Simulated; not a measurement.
Compounds of Ge with 4 ligands, in which Br is traded for OCH3. Quantity: electronic atomisation energy to ground-state atoms, in kcal/mol. Geometries: B3LYP-D3(BJ)/def2-TZVP minima from the program, one conformer each, not searched for the lowest. Cores are frozen in the correlated levels unless marked. UHF or UKS for open shells. No spin-orbit coupling. The frozen core is the preceding noble-gas configuration, with the filled d and f shells of earlier blocks. No relativistic terms. Basis-set limits of correlation are two-point, X^-3; Hartree-Fock from the larger set. [CCSD(T)-MP2]/basis is that difference in the basis named. The first level has limits of its own: it lacks core correlation, which all-electron functionals hold.

```csv
n(OCH3),species (SMILES),"RI-MP2/CBS(cc-pVTZ,cc-pVQZ)+[CCSD(T)-MP2]/cc-pVTZ",PBE/def2-TZVPD,wB97M-V/def2-TZVPD
1,C[O][Ge]([Br])([Br])[Br],702.8,709.6,694.5
2,C[O][Ge]([Br])([Br])[O]C,1115.1,1125.6,1106.5
3,C[O][Ge]([Br])([O]C)[O]C,?,?,?
4,C[O][Ge]([O]C)([O]C)[O]C,1936.9,1953.4,1927.1
```

Problem. Fit a straight line through the known rows at each level by least squares, predict the withheld row (n(OCH3) = 3), and compare with the run.

Solution. 
- The known rows have mean n(OCH3) = 2.33333 and Σ(n(OCH3) - mean)² = 4.6667.
- RI-MP2/CBS(cc-pVTZ,cc-pVQZ)+[CCSD(T)-MP2]/cc-pVTZ: mean 1251.600, Σ(n(OCH3) - mean)(y - mean) = 1919.400, slope 411.297 kcal/mol a step; the line gives 1251.600 + (411.297)×(3 - 2.33333) = 1525.8; the run gives 1526.1, +0.3 from the line, whose largest residual on the known rows is 0.6.
- PBE/def2-TZVPD: mean 1262.867, Σ(n(OCH3) - mean)(y - mean) = 1934.333, slope 414.497 kcal/mol a step; the line gives 1262.867 + (414.497)×(3 - 2.33333) = 1539.2; the run gives 1539.8, +0.6 from the line, whose largest residual on the known rows is 0.9.
- wB97M-V/def2-TZVPD: mean 1242.700, Σ(n(OCH3) - mean)(y - mean) = 1917.000, slope 410.783 kcal/mol a step; the line gives 1242.700 + (410.783)×(3 - 2.33333) = 1516.6; the run gives 1517.1, +0.5 from the line, whose largest residual on the known rows is 0.7.
- PBE minus the first level along the series: +6.8, +10.5, +13.7, +16.5 kcal/mol.
